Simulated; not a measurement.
Values are calculated unless marked as measured or tabulated.
Charge is removed step by step from the 6p3/2 level of neutral plutonium, starting from [Hg] 5f6 6p(1/2: 2, 3/2: 4) 7s2. Code: a radial shooting solver on a logarithmic mesh with Libxc functionals. Model: Dirac Kohn-Sham, BLYP, spin-unpolarised, spherical densities, finite nucleus; open shells fill j = l - 1/2 first; Fermi nuclear charge, rms radius 5.8948 fm.

removed (e)  E - E(0) (eV)  eigenvalue (eV)  E minus straight line (eV)
0                    0.000          -19.640                       0.000
0.25                 5.173          -21.769                      -0.847
0.5                 10.894          -24.017                      -1.146
0.75                17.190          -26.360                      -0.871
1                   24.081          -28.782                       0.000

Removing the whole electron costs 24.081 eV by Delta-SCF, against 19.640 eV from minus the eigenvalue at the starting occupation. Slater's transition state (half an electron removed) gives 24.017 eV. Integrating minus the eigenvalue over the occupation (Janak's theorem) gives 24.081 eV. The mean slope of the eigenvalue, de/dn, is 9.14 eV per electron.

Run times: 5 timed runs behind this took 0.28 to 0.3 s of wall time each (median 0.29 s), on one thread (processor not recorded).
